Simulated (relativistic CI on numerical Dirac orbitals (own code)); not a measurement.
# Energy levels of Og62+

Computed by Dirac-Coulomb-Breit CI, KLI orbitals optimised for each configuration, QED by a radiative potential, unscaled Slater integrals (own radial code, finite nucleus).

Configurations in the expansion (outside the closed core [Ar] 3d10): 4s2 4p6 4d10 4f10, 4s2 4p6 4d9 4f11, 4s2 4p6 4d8 4f12, 4s2 4p6 4d10 4f9 5s, 4s2 4p6 4d10 4f8 5s2, 4s2 4p5 4d10 4f11, 4s2 4p6 4d10 4f9 5p, 4s2 4p6 4d9 4f10 5s, 4s2 4p6 4d10 4f8 5s 5p, 4s2 4p4 4d10 4f12, 4s 4p6 4d10 4f11, 4s2 4p5 4d9 4f12, 4p6 4d10 4f12, 4s 4p6 4d9 4f12, 4p6 4d10 4f11 5s, 4p6 4d10 4f11 5p, 4p6 4d10 4f10 5s2. Levels of other configurations are missing.

The lowest level is 4s2 4p6 4d10 4f10 5I_8, with 45 % of that term; Hund's rules for 4s2 4p6 4d10 4f10 give 5I with J = 8, in agreement.

| No. | Configuration | Term | J | E (eV) | % | Next component (%) | jj configuration (%) |
| --- | --- | --- | --- | --- | --- | --- | --- |
| 1 | 4s2 4p6 4d10 4f10 | 5I | 8 | 0.0000 | 45 | 41 3K | 4f7/2^4 (99) |
| 2 | 4s2 4p6 4d10 4f10 | 3G | 5 | 9.1086 | 47 | 16 3H | 4f7/2^4 (99) |
| 3 | 4s2 4p6 4d10 4f10 | 3D | 2 | 10.3387 | 29 | 23 1D | 4f7/2^4 (100) |
| 4 | 4s2 4p6 4d10 4f10 | 3H | 6 | 16.1817 | 48 | 24 5G | 4f7/2^4 (97) |
| 5 | 4s2 4p6 4d10 4f10 | 3F | 4 | 18.2879 | 49 | 15 3G | 4f7/2^4 (97) |
| 6 | 4s2 4p6 4d10 4f10 | 3F | 4 | 19.1534 | 38 | 25 1G | 4f7/2^4 (98) |
| 7 | 4s2 4p6 4d10 4f10 | 1D | 2 | 27.1914 | 28 | 25 3P | 4f7/2^4 (96) |
| 8 | 4s2 4p6 4d10 4f10 | 3P | 0 | 41.7195 | 56 | 28 1S | 4f7/2^4 (94) |
| 9 | 4s2 4p6 4d10 4f10 | 5I | 7 | 50.8711 | 69 | 27 3K | 4f5/2^5 4f7/2^5 (99) |
| 10 | 4s2 4p6 4d10 4f10 | 5I | 8 | 55.1784 | 41 | 24 1L | 4f5/2^5 4f7/2^5 (98) |
| 11 | 4s2 4p6 4d10 4f10 | 5F | 5 | 59.6167 | 37 | 24 3H | 4f5/2^5 4f7/2^5 (98) |
| 12 | 4s2 4p6 4d10 4f10 | 3G | 4 | 59.7822 | 39 | 25 5F | 4f5/2^5 4f7/2^5 (99) |
| 13 | 4s2 4p6 4d10 4f10 | 3H | 6 | 60.7059 | 38 | 35 5G | 4f5/2^5 4f7/2^5 (97) |
| 14 | 4s2 4p6 4d10 4f10 | 3L | 9 | 60.9610 | 78 | 22 3M | 4f5/2^5 4f7/2^5 (100) |
| 15 | 4s2 4p6 4d10 4f10 | 5F | 3 | 61.5682 | 36 | 33 3D | 4f5/2^5 4f7/2^5 (99) |
| 16 | 4s2 4p6 4d10 4f10 | 3D | 1 | 61.5683 | 54 | 23 5F | 4f5/2^5 4f7/2^5 (100) |
| 17 | 4s2 4p6 4d10 4f10 | 5S | 2 | 61.8757 | 35 | 29 3F | 4f5/2^5 4f7/2^5 (99) |
| 18 | 4s2 4p6 4d10 4f10 | 3I | 7 | 64.8572 | 52 | 18 1K | 4f5/2^5 4f7/2^5 (99) |
| 19 | 4s2 4p6 4d10 4f10 | 5G | 5 | 65.2554 | 46 | 21 5F | 4f5/2^5 4f7/2^5 (97) |
| 20 | 4s2 4p6 4d10 4f10 | 3M | 10 | 65.4612 | 79 | 21 1N | 4f5/2^5 4f7/2^5 (99) |
| 21 | 4s2 4p6 4d10 4f10 | 5D | 4 | 66.8752 | 28 | 26 1G | 4f5/2^5 4f7/2^5 (98) |
| 22 | 4s2 4p6 4d10 4f10 | 3F | 3 | 67.0810 | 45 | 25 5G | 4f5/2^5 4f7/2^5 (99) |
| 23 | 4s2 4p6 4d10 4f10 | 1I | 6 | 69.1588 | 34 | 31 3H | 4f5/2^5 4f7/2^5 (99) |
| 24 | 4s2 4p6 4d10 4f10 | 3G | 5 | 69.9895 | 34 | 26 3H | 4f5/2^5 4f7/2^5 (98) |
| 25 | 4s2 4p6 4d10 4f10 | 3H | 6 | 71.4835 | 26 | 22 3I | 4f5/2^5 4f7/2^5 (96) |
| 26 | 4s2 4p6 4d10 4f10 | 3H | 4 | 71.6073 | 34 | 29 1G | 4f5/2^5 4f7/2^5 (99) |
| 27 | 4s2 4p6 4d10 4f10 | 1D | 2 | 71.7710 | 38 | 20 3F | 4f5/2^5 4f7/2^5 (97) |
| 28 | 4s2 4p6 4d10 4f10 | 5D | 3 | 71.8285 | 41 | 36 3F | 4f5/2^5 4f7/2^5 (98) |
| 29 | 4s2 4p6 4d10 4f10 | 3K | 8 | 73.6121 | 43 | 40 1L | 4f5/2^5 4f7/2^5 (98) |
| 30 | 4s2 4p6 4d10 4f10 | 3I | 7 | 76.5642 | 36 | 33 3K | 4f5/2^5 4f7/2^5 (98) |

Energies count from the lowest computed level. Filled j subshells are mostly left out of the jj labels.

The mean weight of the leading LS term, summed over parents, in these 30 levels is 44 %, and that of the leading jj configuration (from the same eigenvectors) 98 %, so jj coupling describes them better and the LS labels are nominal.

At this charge energies of transitions that change n are usually good to better than 1 %, and those within a shell (Δn = 0) to a few per cent.

LS names give the leading component of a level, which can be under half, so a name can repeat, a term be missing and a line seem to break the LS rules.

The calculation behind this took 19 s of wall time on one thread (processor not recorded).
